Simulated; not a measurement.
Program: an electronic-structure code. Geometries: PBE0-D4/def2-TZVP. ΔE: electronic, gas phase. CCSD(T)/CBS adds triple-zeta CCSD(T) − MP2 to the extrapolated MP2 energy (def2 sets, frozen cores). DFT in def2-TZVPP. One conformer a species, not always the lowest.

`OB(O)c1ccsc1` + `FC(F)(F)S` → `OB(O)SC(F)(F)F` + thiophene  (ligand exchange at a B–C bond)

`OB(O)c1ccsc1`:

Cartesian coordinates in Å:
```
O -1.763 -0.159 -1.815
B -1.362 -0.313 -0.522
O -2.277 -0.792 0.376
C 0.100 0.063 -0.146
C 0.702 -0.025 1.143
C 2.003 0.375 1.165
S 2.519 0.867 -0.385
C 0.999 0.539 -1.067
H -2.680 -0.419 -1.939
H -1.936 -0.879 1.268
H 0.194 -0.373 2.036
H 2.680 0.407 2.005
H 0.821 0.708 -2.119
```

`FC(F)(F)S`:

```xyz
6

F     0.501    1.447   -0.679
C     0.319    0.284   -0.059
F     0.604    0.452    1.233
F     1.204   -0.588   -0.541
S    -1.388   -0.233   -0.333
H    -1.239   -1.362    0.379
```

`OB(O)SC(F)(F)F`:

Z-matrix (Å, degrees):
```
C
F 1 1.336
S 1 1.800 2 113.1
F 1 1.327 2 108.0 3 -120.6
F 1 1.348 2 106.0 3 124.4
B 3 1.848 1 101.2 2 65.3
O 6 1.353 3 126.7 1 9.5
O 6 1.353 3 112.5 1 -171.2
H 7 0.960 6 116.5 3 5.2
H 8 0.962 6 112.3 3 -176.8
```

`c1ccsc1`:

```xyz
9

C     0.376   -0.728    0.563
C    -0.847   -0.507   -0.116
C    -0.871    0.690   -0.770
S     0.589    1.543   -0.559
C     1.251    0.306    0.409
H     0.598   -1.615    1.141
H    -1.674   -1.205   -0.121
H    -1.669    1.111   -1.362
H     2.247    0.404    0.813
```

| level | ΔE (kcal/mol) | difference from CCSD(T)/CBS |
| --- | --- | --- |
| PBE-D4 | -8.8 | -0.8 |
| r2SCAN-D4 | -9.2 | -1.2 |
| PBE0-D4 | -8.6 | -0.6 |
| ωB97M-V | -8.7 | -0.7 |
| B2PLYP | -8.2 | -0.2 |
| PBE | -8.9 | -0.9 |
| HF/def2-TZVPP | -7.6 | 0.4 |
| SCS-MP2/def2-TZVPP | -7.6 | 0.4 |
| MP2/def2-QZVPP | -8.1 | -0.1 |
| CCSD/CBS(def2) | -7.8 | 0.2 |
| CCSD(T)/CBS | -8.0 | 0 |

Largest T1 diagnostic among the species: 0.013.

CCSD(T)/CBS has its own doubt, a few kJ/mol and more with outer-core shells, so smaller differences from it don't rank the levels.

Wall times of runs on species here (6 to 13 atoms): PBE-D4/def2-TZVPP single point (4 runs), 1.2 to 7 s each on 2 to 4 threads, plus one NVIDIA H100 GPU for 2 of the runs; B97M-V/def2-TZVPP single point (2 runs), 3.1 to 6 s each on 2 to 4 threads; MP2/def2-QZVPP single point (4 runs), 5.5 to 15 s each on 2 to 4 threads, plus one NVIDIA H100 GPU for 2 of the runs; PBE0-D4/def2-TZVP vibrational analysis (2 runs), 49 s to 1.9 min each on 2 to 4 threads. They ran on AMD EPYC 7R13 or AMD EPYC 7R43 (where recorded). Some hosts and some GPUs were shared, so the times are rough. The program was a development build.
